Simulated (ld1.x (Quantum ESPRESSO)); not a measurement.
# Transferability test, RRKJ potential for vanadium (V)

- Element: V
- Generator: ld1.x (Quantum ESPRESSO) 7.5
- Type: norm-conserving RRKJ (Kleinman–Bylander form)
- Functional: LDA (PZ)
- Relativity: scalar-relativistic
- Frozen core: [Ne]
- Valence charge: 13
- Reference configuration: 3s2 3p6 3d3 4s1 4p0 (charge +1)
- Partial waves: 3s (bound): rc 1.40 bohr; 3p (bound): rc 1.50 bohr; 3d (bound): rc 1.35 bohr
- Local potential: the d channel
- Core correction: Bessel-smoothed model core inside 0.70 bohr

Occupied shells without a wave of their own: 4s. They enter only through the test configuration that unscreens the potential, and ld1.x also counts them in the model core charge.

Energies are relative to the spin-unpolarised reference configuration 3s2 3p6 3d3 4s1 4p0; without spin polarisation the order of configurations can differ from experiment. Spin-polarised rows fill each open shell by Hund’s rule, majority spin first.

ld1.x takes every shell without a wave as core, so the model core holds the 4s electrons as well and exchange and correlation see them twice. This cancels in the reference configuration, but the file is broken for other ones, and its errors say nothing about a proper core correction.

```tsv
valence configuration	charge	ΔE all-electron (eV)	error AE − PS (meV)
3s2 3p6 3d3 4s2 4p0	0	-7.941	+199
3s2 3p6 3d3 4s0 4p0	+2	14.545	-796
3s2 3p6 3d2 4s0 4p0	+3	43.704	-1417
3s2 3p6 3d3 4s1 4p1	0	-4.533	-140
3s2 3p6 3d3.5 4s1.5 4p0	0	-7.914	+60
3s2 3p6 3d1 4s0 4p0	+4	89.836	-2025
3s2 3p6 3d3 4s1.5 4p0	+0.5	-4.761	+150
3s2 3p6 3d3 4s1 4p0 (spin-polarised)	+1	-2.369	-64
3s2 3p6 3d3 4s2 4p0 (spin-polarised)	0	-9.569	+241
```

These tests converged, but a pseudo level misses the all-electron one widely, so the file describes the atom poorly there or has found another state: 3s2 3p6 3d1 4s0 4p0: empty 4s by 4.1 eV.

The potential misses its own reference levels by up to 0.4 eV.

Timing: the calculation behind this took 1.4 s of wall time on one thread (processor not recorded).
